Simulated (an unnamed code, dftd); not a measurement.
System: C4H8, charge 0, singlet. C4H8 ((Z)-but-2-ene, SMILES C/C=C\C).
B3LYP-D3(BJ)/def2-TZVP minimum from the unnamed code:
```xyz
12

C      1.4306     0.4304     0.7337
C      0.7888    -0.3554    -0.3674
C     -0.5089    -0.4510    -0.6489
C     -1.6506     0.2034     0.0652
H      2.0070    -0.2261     1.3922
H      2.1359     1.1612     0.3270
H      0.7091     0.9681     1.3467
H      1.4780    -0.9062    -1.0014
H     -0.7908    -1.0733    -1.4936
H     -1.3291     0.8180     0.9045
H     -2.3491    -0.5470     0.4470
H     -2.2202     0.8403    -0.6181
```

Quantity: enthalpy of formation at 298 K (by atomisation, with harmonic B3LYP-D3(BJ) thermal terms and the atoms' measured values of the G2/97 table; no spin-orbit terms), in kcal/mol. Radicals and triplets start from unrestricted determinants; spin-orbit coupling is neglected. Cores are frozen in correlated methods. Rows without X2C or -DK are non-relativistic. CBS(X,Y): correlation extrapolated as X^-3, Hartree-Fock from the larger set. A bracket is a step between two methods taken in the basis named. The functionals are non-relativistic, so their misses hold any scalar relativity. Double hybrids freeze cores in their MP2 part. '+ core + X2C': CCSD(T) terms for core correlation (cc-pwCVTZ) and scalar relativity (cc-pVTZ-DK). Where a partner has so few electrons that a lower coupled-cluster level is exact, that level stands in.

Measured: -1.8 kcal/mol, -7.3 kJ/mol (Active Thermochemical Tables 1.112 (ions: stationary electron), as tabulated in the package chemicals); atomic spin-orbit terms, which the calculations lack, would raise the computed values.

```csv
level,program,enthalpy of formation at 298 K (kcal/mol),error against that value
r2SCAN-D3(BJ)/def2-TZVPD,unnamed code + dftd3,-1.7,0.1
r2SCAN/def2-TZVPD,unnamed code,-0.3,1.5
B3LYP-D3(BJ)/def2-TZVPD,unnamed code + dftd3,-3.1,-1.3
B3LYP/def2-TZVPD,unnamed code,4.9,6.7
PBE0-D4/def2-TZVPD,unnamed code + dftd4,-7.8,-6.0
CAM-B3LYP/def2-TZVPD,unnamed code,-1.3,0.5
B2GP-PLYP-D3(BJ)/def2-TZVPD,unnamed code + dftd3,12.7,14.5
B2GP-PLYP-D4/def2-TZVPD,unnamed code + dftd4,13.4,15.2
MP2/cc-pVQZ,unnamed code,0.3,2.1
"CCSD/CBS(cc-pVTZ,cc-pVQZ)",unnamed code,16.9,18.7
CCSD(T)/cc-pVQZ,unnamed code,10.8,12.6
CCSDT(Q)/cc-pVDZ,unnamed code,75.7,77.5
"CCSD(T)/CBS(cc-pVTZ,cc-pVQZ) + [CCSDT(Q) - CCSD(T)]/cc-pVDZ + core + X2C",unnamed code,-2.9,-1.1
```
